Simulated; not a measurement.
The numbers below are computed, except where a source is named.
Correlation energies from several functionals, in hartree. Species: Fr [Rn] 7s1; Po+ [Hg] 6p3; Ba2+ [Xe]. Level of theory: non-relativistic Kohn-Sham, PBE, spin-polarised, spherical densities, point nucleus (a radial shooting solver on a logarithmic mesh with Libxc functionals). Every spin shell is full or empty, so the densities are truly spherical. Functionals are evaluated on that one density, not self-consistently.

| functional | Fr | Po+ | Ba2+ |
|---|---|---|---|
| PW92 | -9.0781 | -8.6982 | -5.2977 |
| VWN5 | -9.1140 | -8.7337 | -5.3202 |
| Wigner | -4.6666 | -4.4286 | -2.9011 |
| PBEsol | -6.0040 | -5.7401 | -3.3623 |
| LYP | -4.7038 | -4.5050 | -2.7935 |
| PW91 | -5.7561 | -5.5039 | -3.2157 |
| TPSS | -5.3647 | -5.1263 | -2.9787 |
| B95 | -6.6749 | -6.3715 | -3.6574 |

Cost: 3 timed runs behind this took 0.2 to 0.3 s of wall time each, on one thread (processor not recorded).
